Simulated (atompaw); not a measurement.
## What one change does to a pseudopotential (actinium, PAW (atompaw))

| Item | Value |
| --- | --- |
| Element | Ac |
| Generator | atompaw 4.2.0.5 |
| Type | PAW |
| Functional | PBE |
| Relativity | scalar-relativistic |
| Frozen core | [Xe] 4f14 5d10 |
| Valence charge | 11 |
| Reference configuration | 5f0 6s2 6p6 6d1 7s1 7p1 |
| Partial waves | 6s (bound): rc 2.95 bohr; 7s (bound): rc 3.00 bohr; 6p (bound): rc 2.75 bohr; 7p (bound): rc 3.00 bohr; 6d (bound): rc 3.00 bohr; 6d channel at 1.5 Ry: rc 3.00 bohr; 5f (bound, empty): rc 2.35 bohr; 5f channel at 2.75 Ry: rc 2.35 bohr |
| Local potential | vpsmatchnc scheme with l = 4 at -0.5 Ry, radius 2.35 bohr |
| Core correction | smooth core density matched at 1.90 bohr |
| Augmentation charge | besselshape compensation charge, radius 3.00 bohr; PAW radius 3.00 bohr; waves and projectors: custom polynom vanderbiltortho |

All-electron outer shells of the reference configuration (PBE, scalar-relativistic, ld1.x):

| shell | level (eV) | outermost node (bohr) | outermost maximum (bohr) |
| --- | --- | --- | --- |
| 5p | -176.46 | 0.43 | 0.75 |
| 5d | -81.45 | 0.45 | 0.86 |
| 6s | -41.90 | 0.84 | 1.45 |
| 6p | -21.40 | 0.95 | 1.75 |
| 7s | -4.69 | 1.90 | 3.71 |
| 6d | -3.19 | 1.17 | 2.58 |
| 7p | -1.77 | 2.38 | 5.14 |
| 5f | -1.17 | 0.47 | 1.27 |

Change: all radii scaled by about 1.14 (s 3.36, p 3.12, d 3.42, f 2.68 bohr); local potential vpsmatchnc scheme with l = 4 at -0.5 Ry, radius 2.68 bohr; augmentation besselshape compensation charge, radius 3.42 bohr; PAW radius 3.42 bohr; waves and projectors: custom polynom vanderbiltortho; core correction smooth core density matched at 2.16 bohr.

Cutoffs: the cutoffs (Ry, on a coarse ladder) from which the occupation-weighted sum of valence levels, in a spherical-Bessel basis at the reference potential, stays within 10 and 1 mRy of its value at 400 Ry; they do not see the model core or the augmentation charge, which bear on the density cutoff.

Question: What does the change do?

Answer: The potential gets softer (10 Ry and 15 Ry → 8 Ry and 15 Ry); the bound ghosts move from p, s to s. A larger radius leaves more room for a smooth pseudo-wave, so fewer plane waves are needed.

| quantity | base | changed |
| --- | --- | --- |
| cutoff, loose | 10 Ry | 8 Ry |
| cutoff, tight | 15 Ry | 15 Ry |
| loose cutoff by channel (10 mRy a level) | s 6 Ry, p 8 Ry, d 6 Ry | s 6 Ry, p 6 Ry, d 6 Ry |
| bound ghosts | s, p | s |
| lowest overlap eigenvalue by channel | s 0.60, p 0.84, d 0.95, f 0.91 | s 0.63, p 0.77, d 0.90, f 0.91 |

Base: The cutoffs count occupied waves only; the empty 5f level needs 18 Ry at the loose tolerance. Changed file: The cutoffs count occupied waves only; the empty 5f level needs 15 Ry at the loose tolerance. A true bound ghost makes a file unfit for plane-wave use even where its test errors are small: the radial tests pick states by their node count and pass the ghost by. The cutoffs see the waves, projectors and local potential, not the compensation charge or the core.

Two timed runs behind this took 13 s of wall time each, on one thread (processor not recorded).
